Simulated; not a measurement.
`BOB[SiH2][AlH2]` + `[CH2]1[NH][AlH]1` → `[AlH2][N]1[CH2][AlH]1` + `BOB[SiH3]`  (cleavage of the Al–Si bond)

Computed with an electronic-structure code on PBE0-D4/def2-TZVP structures; ΔE is electronic, products minus reactants. CCSD(T)/CBS is the MP2 limit (def2-TZVPP, def2-QZVPP) plus CCSD(T) − MP2 in def2-TZVPP, frozen cores. DFT in def2-TZVPP. HSE06 is defined as in plane-wave codes. One conformer a species, not always the lowest.

`BOB[SiH2][AlH2]`:

Cartesian coordinates in Å:
```
B 0.296 -2.409 -1.378
O -0.412 -1.377 -0.921
B -1.092 -0.364 -0.384
Si -0.430 0.553 1.292
Al 0.945 2.466 0.599
H -0.001 -3.511 -1.014
H 1.197 -2.190 -2.136
H -2.071 0.013 -0.972
H -1.593 1.033 2.094
H 0.375 -0.385 2.131
H 2.511 2.296 0.394
H 0.277 3.875 0.295
```

`[CH2]1[NH][AlH]1`:

```xyz
7

C     0.719   -0.351   -0.277
N    -0.011    0.882    0.189
Al   -1.130   -0.423    0.230
H     1.046   -0.336   -1.320
H     1.525   -0.693    0.377
H     0.456    1.770    0.244
H    -2.606   -0.849    0.557
```

`[AlH2][N]1[CH2][AlH]1`:

Cartesian coordinates in Å:
```
Al -1.203 -1.298 -0.400
N -0.069 0.046 -0.213
C 0.826 0.463 0.958
Al 0.842 1.487 -0.641
H -1.970 -1.417 -1.785
H -1.425 -2.331 0.786
H 0.283 0.766 1.853
H 1.603 -0.260 1.210
H 1.113 2.544 -1.768
```

`BOB[SiH3]`:

```xyz
10

B    -1.216   -0.737    1.854
O    -0.291   -0.098    1.075
B    -0.214   -0.204   -0.288
Si    1.215    0.802   -1.317
H    -2.034   -1.446    1.340
H    -1.160   -0.551    3.034
H    -1.014   -0.909   -0.847
H     2.041   -0.173   -2.086
H     2.115    1.615   -0.456
H     0.559    1.701   -2.309
```

```tsv
level	ΔE (kcal/mol)	difference from CCSD(T)/CBS
LDA (SPW92)	-12.4	9.5
r2SCAN0-D4	-19.7	2.2
HSE06-D4	-16.2	5.7
CAM-B3LYP-D4	-21.8	0.1
ωB97M-V	-22.3	-0.4
PBE-QIDH	-20.9	1.0
revPBE	-13.6	8.3
BLYP	-18.0	3.9
r2SCAN0	-19.7	2.2
BHLYP	-23.0	-1.1
CAM-B3LYP	-21.7	0.2
LC-ωPBE	-18.8	3.1
RPA@PBE/def2-TZVPP	-23.9	-2.0
CCSD/def2-TZVPP	-23.3	-1.4
HF/def2-QZVPP	-27.3	-5.4
MP2/CBS(def2)	-24.6	-2.7
CCSD(T)/CBS	-21.9	0
```

Largest T1 diagnostic among the species: 0.017.

From BLYP to BHLYP (50 % exact exchange), in def2-TZVPP and without D4, ΔE moves by −5.0 kcal/mol. In def2-TZVPP, CCSD(T) changes the Hartree–Fock value by +4.2 kcal/mol (the triples alone add +0.5 kcal/mol) and MP2 changes it by +1.5 kcal/mol. Leaving LDA and LC-ωPBE aside and taking each functional with its dispersion term where it has one, the values, not all of them listed here, spread over 9.4 kcal/mol, from BHLYP-D4 to PBE-D4. LDA lies +1.1 kcal/mol from PBE without D4.

CCSD(T)/CBS has its own doubt, a few kJ/mol and more with outer-core shells, so smaller differences from it don't rank the levels.

Wall-clock times of runs on species here (7 to 12 atoms): LC-wPBE/def2-TZVPP single point (4 runs), 1.4 to 3.2 s each; BHLYP-D4/def2-TZVPP single point (4 runs), 1.4 to 3.7 s each; r2SCAN0-D4/def2-TZVPP single point (4 runs), 2.5 to 7 s each; B97M-V/def2-TZVPP single point (4 runs), 4.7 to 13 s each; PBE0-D4/def2-TZVP relaxation (4 runs), 12 s to 2.9 min each; PBE0-D4/def2-TZVP vibrational analysis (4 runs), 42 s to 2.3 min each. They ran on 2 to 4 threads of Arm Neoverse V1 or Arm Neoverse V2 (where recorded). Some hosts were shared, so the times are rough. The program was a development build.
